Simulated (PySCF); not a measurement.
Molecule: Chloromethylfluorosilane (F[SiH2]CCl, CH4ClFSi).

Geometry:
```json
{"atom": "F1", "x (Å)": "1.553", "y (Å)": "-1.386", "z (Å)": "-0.583"}
{"atom": "Si2", "x (Å)": "0.915", "y (Å)": "-0.052", "z (Å)": "0.098"}
{"atom": "C3", "x (Å)": "-0.943", "y (Å)": "-0.065", "z (Å)": "-0.186"}
{"atom": "Cl4", "x (Å)": "-1.558", "y (Å)": "1.427", "z (Å)": "0.596"}
{"atom": "H5", "x (Å)": "1.198", "y (Å)": "-0.085", "z (Å)": "1.556"}
{"atom": "H6", "x (Å)": "1.510", "y (Å)": "1.143", "z (Å)": "-0.555"}
{"atom": "H7", "x (Å)": "-1.215", "y (Å)": "-0.035", "z (Å)": "-1.251"}
{"atom": "H8", "x (Å)": "-1.442", "y (Å)": "-0.929", "z (Å)": "0.276"}
```

Spin–spin couplings on one PBE0-D3(BJ)/def2-SVP geometry, PySCF 2.14.0 with density-fitted response routines, gas phase, non-relativistic, equivalent pairs averaged; isotopes ²⁹Si, ¹H, ¹⁹F, ¹³C; basis pcJ-1.

Q: How do the couplings (Hz) change with the functional? Times are CPU seconds on shared hosts with different chips, so compare them loosely.

A: 
```tsv
functional	functions	¹J(Si2,H5)	¹J(F1,Si2)	¹J(C3,H7)	¹J(Si2,C3)	²J(F1,H5)	²J(F1,C3)	²J(H7,H8)	core-s
HF	156	-297.4	211.1	184.1	-115.6	69.2	33.8	-30.4	10
LDA	156	-214.6	462.1	118.9	-40.3	30.3	2.0	-8.6	7.1
PBE	156	-234.3	458.7	139.8	-52.6	37.3	7.4	-12.2	13
KT2	156	-265.3	440.3	148.9	-47.0	36.6	3.0	-16.8	14
B3LYP	156	-261.5	414.6	152.8	-65.3	45.7	12.8	-14.2	20
PBE0	156	-243.7	395.4	144.6	-63.3	43.8	13.8	-14.6	17
B97-2	156	-253.0	381.7	138.0	-72.3	40.7	12.2	-12.6	17
BHandHLYP	156	-275.5	340.8	164.1	-79.9	56.2	21.0	-17.9	19
CAM-B3LYP	156	-258.5	386.9	150.3	-66.6	46.2	14.0	-14.7	23
```
